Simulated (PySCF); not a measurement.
## Radon: a sound run and one with changed settings

Sound run: Rn [Rn], Rn⁺ [Xe] 4f14 5d10 6s2 6p5. Calculation: PySCF 2.14, in cc-pVTZ-PP with ECP60MDF; scalar relativity through the core potential. The sound run starts from symmetry-adapted Hartree-Fock orbitals and uses a fine grid where one is needed.

A second run was set up differently.

```tsv
species	method	sound run (hartree)	changed run (hartree)	converged
Rn	UHF	-287.54278	-287.54278	yes
Rn	PBE	-288.71059	-288.54481	yes
Rn	MN15	-288.09596	-288.25701	yes
Rn⁺	UHF	-287.14429	-287.14429	yes
Rn⁺	PBE	-288.28170	-288.11799	yes
Rn⁺	MN15	-287.67002	-287.83730	yes
```

Ionisation energy of Rn:

```tsv
method	sound run (eV)	changed run (eV)
UHF	10.844	10.844
PBE	11.671	11.615
MN15	11.590	11.421
```

Problem. What was changed?
A. basis contracted for another Hamiltonian
B. minimal basis
C. all electrons correlated in a valence basis
D. radial grid too coarse

Solution. D. It used radial step 0.5 in ln r (0.13 in the sound run). A coarse radial grid mis-integrates the density and the exchange-correlation energy, with errors of either sign; Hartree-Fock needs no grid.

Time and hardware: 16 of the runs behind this (PySCF) took 0.01 to 1.4 s of wall time each (median 0.18 s), on one thread of Arm Neoverse V2. The hosts were shared, so the times are rough. Work shared with other runs, such as the integrals, isn't counted.
